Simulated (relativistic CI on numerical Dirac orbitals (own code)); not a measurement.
# Forbidden lines of Cf78+

Computed by Dirac-Coulomb-Breit CI, orbitals from a KLI potential per configuration, model QED, unscaled Slater integrals (own radial code, finite nucleus).

Configurations in the expansion (outside the closed core [Ne]): 3s2 3p6 3d2, 3s2 3p5 3d3, 3s 3p6 3d3, 3s2 3p6 3d 4s, 3s2 3p6 3d 4p, 3s2 3p6 3d 4d, 3s2 3p5 3d2 4s, 3s2 3p6 3d 4f, 3s2 3p5 3d2 4p, 3s2 3p6 4s2, 3s2 3p5 3d2 4d, 3s2 3p6 4s 4p, 3s 3p6 3d2 4s, 3s2 3p6 3d 5s, 3s 3p6 3d2 4p, 3s2 3p6 3d 5p, 3s2 3p6 4p 4d, 3s2 3p6 3d 5d, 3s2 3p6 3d 5f, 3s2 3p6 3d 5g, 3s 3p6 3d 4s 4p, 3p6 3d4, 3p5 3d5, 3p5 3d4 4s, 3p6 3d3 4s, 3p5 3d3 4s2, 3s2 3p6 4s 4d, 3s2 3p5 4s2 4d, 3s2 3p6 4p2, 3s2 3p5 4s 4p2, 3s 3p6 3d 4s2, 3s 3p6 4s2 4p, 3s 3p6 4s2 4d. Double excitations out of closed p, d and f shells are left out; levels of such configurations are missing from the list, as are those of other unlisted configurations, and high levels can miss mixing partners. These lack a partner that the ground configuration has and come out too high: 3s2 3p5 3d2 4p, 3s2 3p5 3d2 4d.

| λ vac (nm) | Lower | Upper | Type | A (s⁻¹) | gf | Branching (%) |
| --- | --- | --- | --- | --- | --- | --- |
| 0.31310 | 3s2 3p6 3d2 3F_2 [1] | 3s2 3p6 3d 4s 3D_2 [159] | E2 | 1.10e+11 | 8.09e-04 | 27.4 |
| 0.31323 | 3s2 3p6 3d2 3F_2 [1] | 3s2 3p6 3d 4s 3D_1 [158] | E2 | 8.62e+10 | 3.80e-04 | 25.9 |
| 0.31603 | 3s2 3p6 3d2 3P_0 [2] | 3s2 3p6 3d 4s 3D_2 [159] | E2 | 3.08e+10 | 2.31e-04 | 7.7 |
| 0.33647 | 3s2 3p6 3d2 3F_3 [3] | 3s2 3p6 3d 4s 3D_2 [159] | E2 | 6.50e+10 | 5.52e-04 | 16.2 |
| 0.33662 | 3s2 3p6 3d2 3F_3 [3] | 3s2 3p6 3d 4s 3D_1 [158] | E2 | 7.11e+10 | 3.62e-04 | 21.4 |
| 0.33786 | 3s2 3p6 3d2 3P_2 [4] | 3s2 3p6 3d 4s 3D_2 [159] | E2 | 2.45e+10 | 2.10e-04 | 6.1 |
| 0.33801 | 3s2 3p6 3d2 3P_2 [4] | 3s2 3p6 3d 4s 3D_1 [158] | E2 | 8.32e+10 | 4.27e-04 | 25.0 |
| 0.33828 | 3s2 3p6 3d2 1G_4 [5] | 3s2 3p6 3d 4s 3D_2 [159] | E2 | 1.31e+11 | 1.12e-03 | 32.5 |
| 0.33880 | 3s2 3p6 3d2 3P_1 [6] | 3s2 3p6 3d 4s 3D_1 [158] | E2 | 6.61e+10 | 3.41e-04 | 19.9 |
| 0.88958 | 3s2 3p5 3d3 3H°_6 [70] | 3s2 3p5 3d3 3G°_5 [129] | M1 | 1.33e+10 | 1.74e-03 | 35.2 |
| 0.89019 | 3s2 3p5 3d3 3D°_3 [73] | 3s2 3p5 3d3 3D°_2 [131] | M1 | 1.00e+10 | 5.95e-04 | 32.1 |
| 0.89271 | 3s2 3p5 3d3 3I°_7 [40] | 3s2 3p5 3d3 3I°_6 [105] | M1 | 1.29e+10 | 2.01e-03 | 52.5 |
| 0.89570 | 3s2 3p5 3d3 3F°_4 [75] | 3s2 3p5 3d3 3F°_3 [133] | M1 | 1.33e+10 | 1.12e-03 | 15.8 |
| 0.89577 | 3s2 3p5 3d3 5G°_6 [38] | 3s2 3p5 3d3 3G°_5 [100] | M1 | 1.04e+10 | 1.38e-03 | 34.1 |
| 0.89849 | 3s2 3p5 3d3 5G°_5 [37] | 3s2 3p5 3d3 5G°_4 [98] | M1 | 5.41e+09 | 5.90e-04 | 6.7 |
| 0.89926 | 3s2 3p5 3d3 1G°_4 [51] | 3s2 3p5 3d3 3G°_3 [107] | M1 | 8.31e+09 | 7.05e-04 | 2.3 |
| 0.89935 | 3s2 3p5 3d3 3G°_5 [71] | 3s2 3p5 3d3 3G°_5 [129] | M1 | 6.74e+09 | 8.98e-04 | 17.8 |
| 0.90362 | 3s2 3p5 3d3 3G°_5 [41] | 3s2 3p5 3d3 3G°_5 [100] | M1 | 3.01e+09 | 4.06e-04 | 9.8 |
| 0.90493 | 3s2 3p5 3d3 3P°_2 [74] | 3s2 3p5 3d3 3D°_2 [131] | M1 | 4.91e+09 | 3.02e-04 | 15.8 |
| 0.90499 | 3s2 3p5 3d3 3H°_6 [48] | 3s2 3p5 3d3 3I°_6 [105] | M1 | 6.71e+09 | 1.07e-03 | 27.3 |
| 0.90712 | 3s2 3p5 3d3 3G°_5 [71] | 3s2 3p5 3d3 3F°_4 [128] | M1 | 5.44e+09 | 6.04e-04 | 8.1 |
| 0.90799 | 3s2 3p5 3d3 3P°_2 [74] | 3s2 3p5 3d3 3P°_1 [130] | M1 | 8.10e+09 | 3.00e-04 | 5.5 |
| 0.90950 | 3s2 3p5 3d3 3G°_5 [41] | 3s2 3p5 3d3 5G°_4 [98] | M1 | 4.81e+09 | 5.37e-04 | 5.9 |
| 0.90999 | 3s2 3p5 3d3 3D°_3 [73] | 3s2 3p5 3d3 3F°_4 [128] | M1 | 3.15e+09 | 3.52e-04 | 4.7 |
| 0.91099 | 3s2 3p5 3d3 3P°_2 [76] | 3s2 3p5 3d3 3P°_2 [132] | M1 | 7.64e+09 | 4.75e-04 | 5.2 |
| 0.91361 | 3s2 3p5 3d3 3F°_4 [47] | 3s2 3p5 3d3 3G°_5 [100] | M1 | 1.08e+09 | 1.49e-04 | 3.5 |
| 0.91389 | 3s2 3p5 3d3 3H°_6 [48] | 3s2 3p5 3d3 3G°_5 [100] | M1 | 1.17e+09 | 1.61e-04 | 3.8 |
| 0.91440 | 3s2 3p5 3d3 3D°_3 [78] | 3s2 3p5 3d3 3F°_3 [133] | M1 | 3.41e+09 | 2.99e-04 | 4.1 |
| 0.91917 | 3s2 3p5 3d3 3D°_3 [78] | 3s2 3p5 3d3 3P°_2 [132] | M1 | 3.85e+09 | 2.44e-04 | 2.6 |
| 0.91962 | 3s2 3p5 3d3 3F°_4 [47] | 3s2 3p5 3d3 5G°_4 [98] | M1 | 2.11e+09 | 2.41e-04 | 2.6 |
| 0.92414 | 3s2 3p5 3d3 3D°_3 [79] | 3s2 3p5 3d3 3F°_3 [133] | M1 | 2.72e+09 | 2.44e-04 | 3.2 |
| 0.92901 | 3s2 3p5 3d3 3D°_3 [79] | 3s2 3p5 3d3 3P°_2 [132] | M1 | 2.98e+09 | 1.93e-04 | 2.0 |
| 0.92910 | 3s2 3p5 3d3 1H°_5 [58] | 3s2 3p5 3d3 3I°_6 [105] | M1 | 2.15e+09 | 3.61e-04 | 8.7 |
| 0.93410 | 3s2 3p5 3d3 1D°_2 [57] | 3s2 3p5 3d3 3P°_2 [101] | M1 | 4.99e+09 | 3.26e-04 | 2.5 |
| 0.93434 | 3s2 3p5 3d3 3F°_4 [77] | 3s2 3p5 3d3 3G°_5 [129] | M1 | 2.20e+09 | 3.16e-04 | 5.8 |
| 0.93502 | 3s2 3p5 3d3 3D°_3 [79] | 3s2 3p5 3d3 3D°_2 [131] | M1 | 3.57e+09 | 2.34e-04 | 11.4 |
| 0.93848 | 3s2 3p5 3d3 1H°_5 [58] | 3s2 3p5 3d3 3G°_5 [100] | M1 | 2.80e+09 | 4.07e-04 | 9.1 |
| 0.93939 | 3s2 3p5 3d3 3F°_4 [56] | 3s2 3p5 3d3 5G°_4 [98] | M1 | 1.70e+09 | 2.03e-04 | 2.1 |
| 0.94099 | 3s2 3p5 3d3 1P°_1 [80] | 3s2 3p5 3d3 3P°_1 [130] | M1 | 7.49e+09 | 2.98e-04 | 5.1 |
| 0.94273 | 3s2 3p5 3d3 3F°_4 [77] | 3s2 3p5 3d3 3F°_4 [128] | M1 | 7.33e+09 | 8.79e-04 | 11.0 |
| 0.94515 | 3s2 3p5 3d3 1P°_1 [81] | 3s2 3p5 3d3 3P°_2 [132] | M1 | 5.44e+09 | 3.64e-04 | 3.7 |
| 0.94645 | 3s2 3p5 3d3 3D°_3 [78] | 3s2 3p5 3d3 3F°_4 [128] | M1 | 2.52e+09 | 3.05e-04 | 3.8 |
| 0.95613 | 3s2 3p5 3d3 1G°_4 [65] | 3s2 3p5 3d3 3G°_5 [100] | M1 | 1.95e+09 | 2.94e-04 | 6.4 |
| 0.95689 | 3s2 3p5 3d3 3D°_3 [79] | 3s2 3p5 3d3 3F°_4 [128] | M1 | 2.80e+09 | 3.46e-04 | 4.2 |
| 0.95811 | 3s2 3p5 3d3 3F°_3 [62] | 3s2 3p5 3d3 5G°_4 [98] | M1 | 2.40e+09 | 2.97e-04 | 3.0 |

Terms are leading LS components. Brackets give the number of a level in order of energy, since labels repeat. The list gives strong lines, with weight on those to low levels, among the lowest 400 of 2033 levels, so that lines to higher ones, which can be the strongest, are missing. Levels whose partners in the same complex of configurations lie outside the list can be far off, and so can their lines. Rates are taken at the computed energies, electric ones in the length gauge.

At this charge energies of transitions that change n are usually good to better than 1 %, and those within a shell (Δn = 0) to a few per cent.

LS names give the leading component of a level, which can be under half, so a name can repeat, a term be missing and a line seem to break the LS rules.

Time and hardware: the run behind this took 2.8 s of wall time on one thread of Arm Neoverse V2. The host was shared, so the time is rough.
